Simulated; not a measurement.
The first iterations of a band of CH6FNSi (10 atoms, charge 0, multiplicity 1).

Theory: RKS PBE-D4/cc-pVDZ.

```json
{"movable images": "7", "climbing image": "yes", "spring": "5.0 eV/Å²", "optimiser": "quadratic models (default)", "start path": "through a guess of the saddle point", "force threshold": "0.05 eV/Å", "iteration limit": "60", "end points": "relaxed"}
```

First end point:

```xyz
10
Properties=species:S:1:pos:R:3
Si 0.148 0.032 -0.106
F 0.443 -0.074 1.541
H 1.499 0.181 -0.753
N -0.789 1.431 -0.559
H -1.757 1.467 -0.220
H -0.352 2.346 -0.400
C -0.777 -1.525 -0.596
H -1.771 -1.563 -0.103
H -0.931 -1.557 -1.693
H -0.212 -2.428 -0.291
```

Last end point:

```xyz
10
Properties=species:S:1:pos:R:3
Si 0.267 0.116 -0.750
F 1.351 -0.233 1.699
H 1.683 0.050 0.836
N -0.927 1.379 -0.719
H -1.945 1.255 -0.675
H -0.665 2.369 -0.696
C -0.887 -1.420 -0.732
H -1.386 -1.493 0.259
H -1.676 -1.356 -1.512
H -0.315 -2.356 -0.890
```

| iteration | highest image above the first end (eV) | largest band force component (eV/Å) |
| --- | --- | --- |
| 1 | 3.963 | 5.001 |
| 2 | 3.080 | 2.719 |
| 3 | 2.931 | 0.957 |
| 4 | 2.839 | 0.867 |

Q: Does the band converge within its limit, and where does its top end?

A: The run converged. It ended after 12 iterations with the highest image 2.898 eV above the first end. Neighbouring images differ by up to 1.4 eV, so the band resolves the path poorly. A vibrational analysis at the climbing image gives one clearly imaginary mode, 891i cm⁻¹: a first-order saddle point. The orbitals stay closed-shell, which can raise the energy where a bond breaks towards radicals; this wasn't checked here.

Time of the run: 54 s on 2 threads of AMD EPYC 9R45 96-Core Processor (Zen 5) (shared host), peak memory 0.15 GiB.
